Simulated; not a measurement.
`C#C[SiH2]S` + `[OH][AlH2]` → `[AlH2][O][SiH2]S` + acetylene at 500 K and 1 bar (ligand exchange at the Si–C bond).

Computed with an electronic-structure code on PBE0-D4/def2-TZVP structures; ΔE is electronic, products minus reactants. CBS: MP2 limit from def2 TZ/QZ plus the TZ coupled-cluster correction, frozen cores. This one scheme is used for every species. Each species was taken in one conformer, which may not be the lowest.

```csv
species,CCSD(T)/CBS energy (Eh),H − E (kJ/mol),S (J/(mol·K))
`C#C[SiH2]S`,-765.33192,160.8,380.6
`[OH][AlH2]`,-319.03157,95.7,286.7
`[AlH2][O][SiH2]S`,-1007.16932,166.8,433.9
`C#C`,-77.22717,90.7,225.3
```

H − E and S are ideal-gas, rigid-rotor, harmonic terms from PBE0-D4/def2-TZVP, for one conformer and one mirror image of each species. 1 Eh = 2625.50 kJ/mol, R = 8.31446 J/(mol·K).

Q: By hand: ΔE, ΔH, ΔS and ΔG.

A: ΔE = (-1007.16932) + (-77.22717) − (-765.33192) − (-319.03157) = -0.03300 Eh = -86.6 kJ/mol. Δ(H − E) = 166.8 + 90.7 − 160.8 − 95.7 = 1.0, so ΔH = -85.6 kJ/mol. ΔS = 433.9 + 225.3 − 380.6 − 286.7 = -8.1 J/(mol·K). ΔG = -85.6 − 500 × (-8.1)/1000 = -81.5 kJ/mol.

Q: By hand: the equilibrium constant, and the temperature at which ΔG would vanish if ΔH and ΔS stayed fixed.

A: log₁₀ K = −ΔG/(RT ln 10) = 8.5. ΔG = 0 at ΔH/ΔS = 10568 K, far beyond where these terms or the molecules hold.

The number of gas molecules stays the same, so ΔS is small and ΔH decides. A doubt of 5 kJ/mol in ΔE shifts log₁₀ K by 0.5 here. Other conformers and mirror images would add mixing entropy, several J/(mol·K) or more a flexible species. Modes under 60 cm⁻¹, often nearly free rotors, make the harmonic entropy too high. These are equilibria of isolated gas molecules and say nothing of rates. Largest T1 diagnostic: 0.013 (customary marks: 0.02 for closed shells, 0.045 for open ones).

Wall times of runs on species here (4 to 9 atoms): PBE0-D4/def2-TZVP relaxation (4 runs), 2.4 to 70 s each; PBE0-D4/def2-TZVP vibrational analysis (4 runs), 6 s to 2.3 min each. They ran on 2 threads of Arm Neoverse V1 or Arm Neoverse V2 (where recorded). Some hosts were shared, and the program was a development build.
